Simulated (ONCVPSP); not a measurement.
Logarithmic derivatives: uranium (U), ONCV

uranium (U), optimised norm-conserving Vanderbilt (ONCV), made with ONCVPSP 4.0.1 (PBEsol, scalar-relativistic). Core [Xe] 4f14 5d10, reference 5f3 6s2 6p6 6d1 7s1.75 (charge +0.25). Waves: 6s+7s: rc 2.70 bohr, ncon 5, nbas 8, qcut 5.8 1/bohr, 2 projectors; 6p: rc 3.00 bohr, ncon 4, nbas 7, qcut 4.3 1/bohr, 2 projectors, debl 1 Ha; 6d: rc 3.42 bohr, ncon 3, nbas 8, qcut 4.8 1/bohr, 2 projectors, debl 1.4 Ha; 5f: rc 1.80 bohr, ncon 4, nbas 8, qcut 11.4 1/bohr, local. Local part: the f channel. Core correction: Teter function, fcfact 2.25, rcfact 1.7.

The phase is arctan(r·R′/R) of the radial function R(r), unwrapped; energies in Ha, scanned from -3 to 5 Ha. A pole is an energy at which the radial function vanishes at the test radius. The pseudo phase is shifted by a multiple of π to meet the all-electron one at the reference energy, and phase errors are pseudo minus all-electron; the curves can meet again beyond the range given. Levels narrower than the energy grid can be missing from the lists of poles. Where the grid stepped over a known ghost or core level, its pole and its step of π were put in at the level’s energy.

```csv
channel,radius (bohr),reference energy (Ha),"poles, all-electron","poles, pseudo",unbroken range about the reference energy with phases within 0.05 rad,phase error 1 Ha above the reference energy (rad)
s,2.74,-0.20,"-1.74, 1.85","-1.74, 1.84",below 3.3,-0.001
p,3.05,-0.91,"-0.80, 2.00","-1.09, -0.80, 1.98",-1.1 to 3.1,+0.000
d,3.48,-0.13,"0.15, 2.25","0.15, 1.96, 2.31",below 2.0,-0.004
f,1.82,-0.18,0.48,0.50,below 1.7,+0.013
```

Note: ghosts flagged at negative energy: s at -171.8 eV, p at -29.7 eV; GHOST(+) flagged for d at 54.3 eV. A true bound ghost makes a file unfit for plane-wave use.

Phases in the p channel:

| E (Ha) | all-electron | pseudo |
| --- | --- | --- |
| -2.98 | 1.399 | 4.540 |
| -2.76 | 1.389 | 4.530 |
| -2.54 | 1.376 | 4.518 |
| -2.32 | 1.361 | 4.503 |
| -2.10 | 1.342 | 4.484 |
| -1.88 | 1.316 | 4.457 |
| -1.66 | 1.276 | 4.418 |
| -1.44 | 1.205 | 4.346 |
| -1.22 | 1.006 | 4.144 |
| -1.00 | -0.707 | -0.704 |
| -0.78 | -1.590 | -1.590 |
| -0.56 | -1.754 | -1.754 |
| -0.34 | -1.871 | -1.871 |
| -0.12 | -2.026 | -2.026 |
| 0.10 | -2.330 | -2.330 |
| 0.32 | -3.082 | -3.082 |
| 0.54 | -3.948 | -3.948 |
| 0.76 | -4.312 | -4.311 |
| 0.98 | -4.471 | -4.471 |
| 1.20 | -4.559 | -4.559 |
| 1.42 | -4.617 | -4.617 |
| 1.64 | -4.659 | -4.660 |
| 1.86 | -4.693 | -4.694 |
| 2.08 | -4.723 | -4.726 |
| 2.30 | -4.753 | -4.756 |
| 2.52 | -4.784 | -4.790 |
| 2.74 | -4.820 | -4.832 |
| 2.96 | -4.868 | -4.892 |
| 3.18 | -4.941 | -5.000 |
| 3.40 | -5.080 | -5.280 |
| 3.62 | -5.464 | -6.424 |
| 3.84 | -6.652 | -7.368 |
| 4.06 | -7.361 | -7.598 |
| 4.28 | -7.570 | -7.692 |
| 4.50 | -7.663 | -7.745 |
| 4.72 | -7.717 | -7.780 |
| 4.94 | -7.752 | -7.806 |

The phases are scanned on a grid, which can step over a narrow ghost, so a range of agreement may be shorter than given.

Run time: the ONCVPSP run behind this took 6.8 s on one thread (processor not recorded).
